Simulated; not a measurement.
Values are calculated unless marked as measured or tabulated.
Species: Np2+. Configuration: [Rn] 5f5. Level of theory: scalar-relativistic Kohn-Sham, OLYP, spin-unpolarised, spherical densities, finite nucleus; Fermi nuclear charge, rms radius 5.7436 fm (a radial shooting solver on a logarithmic mesh with Libxc functionals).

Local quantities along the radius. ELF = 1/(1 + alpha^2) is the electron localisation function; alpha = (tau - tau_W)/tau_unif compares the Pauli kinetic energy density with that of the uniform gas; 4 pi r^2 rho is in e/bohr. tau is taken from the large components.

r (bohr),ELF,alpha,4 pi r^2 rho
0.0008641,1.000,0.01963,19.28
0.00119,0.999,0.02274,29.08
0.001626,0.999,0.02740,42.41
0.002239,0.999,0.03512,60.46
0.003059,0.998,0.04807,81.86
0.004212,0.995,0.07300,105.3
0.005754,0.985,0.1234,124.8
0.007925,0.944,0.2433,134.6
0.01083,0.781,0.5299,130.6
0.01491,0.449,1.108,119.9
0.02053,0.344,1.381,123.0
0.02805,0.559,0.8883,151.9
0.03863,0.742,0.5894,181.9
0.05277,0.615,0.7908,170.1
0.07267,0.351,1.359,145.2
0.09928,0.571,0.8659,167.4
0.1367,0.680,0.6854,165.1
0.1868,0.326,1.439,113.1
0.2572,0.578,0.8538,123.3
0.3514,0.687,0.6755,108.5
0.4839,0.320,1.457,52.27
0.6611,0.575,0.8606,40.19
0.9105,0.539,0.9254,26.89
1.244,0.390,1.250,14.54
1.713,0.580,0.8507,8.545
2.34,0.423,1.168,3.159
3.223,0.058,4.017,0.5505
4.403,0.002,23.10,0.05731
6.063,0.000,162.3,0.003060

On this mesh the ELF has minima near r = 0.021, 0.073, 0.19, 0.48, 1.2 bohr, which separate the shells, and maxima near 0.039 (0.74), 0.12 (0.69), 0.30 (0.71), 0.78 (0.64), 1.7 (0.58).

Cost: the run behind this took 0.17 s (wall time) on one thread of AMD EPYC 7R43. The host was shared with other jobs.
